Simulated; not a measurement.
The numbers below are computed, except where a source is named.
C3+, configuration 1s1 2s2 (not the ground configuration).

Code: a radial shooting solver on a logarithmic mesh with Libxc functionals. Model: scalar-relativistic Kohn-Sham, exchange-only r2SCAN, spin-polarised, spherical densities, finite nucleus; open shells are filled with parallel spins first; meta-GGA in the generalised Kohn-Sham scheme; Fermi nuclear charge, rms radius 2.4702 fm.

Energy parts (hartree):
| part | energy |
|---|---|
| total | -23.96077 |
| kinetic | 23.98221 |
| electron-nucleus | -50.76016 |
| Hartree | 5.54708 |
| exchange | -2.72990 |

Orbitals (lengths in bohr, moments of r in powers of bohr; <r^-3> diverges for s and p1/2; r(90%) holds 90 % of the orbital's charge):
| orbital | occ. | eigenvalue (hartree) | <r^-3> | r(90%) | <1/r> | <r> |
|---|---|---|---|---|---|---|
| 1s up | 1 | -14.66544 | - | 0.448 | 5.975 | 0.2521 |
| 2s up | 1 | -2.37799 | - | 1.79 | 1.248 | 1.163 |
| 2s down | 1 | -2.31031 | - | 1.83 | 1.237 | 1.193 |

The highest occupied level is 2s down at -62.867 eV. The electron density at the nucleus is 81.19 e/bohr^3 (large components only). Summed over all electrons, <r^2> = 3.337 bohr^2, which gives a Langevin (diamagnetic) susceptibility term of -2.64 x 10^-6 cm^3/mol. The density falls to 0.001 e/bohr^3 at r = 2.51 bohr. Spin moment in Bohr magnetons: 1. The spin density at the nucleus is 69.39 e/bohr^3 (1s 69.42, 2s -0.03).

Empty levels of this run are not shown, since the potential may be unsettled where no density lies.

Cost: the run behind this took 0.42 s (wall time) on one thread (processor not recorded).
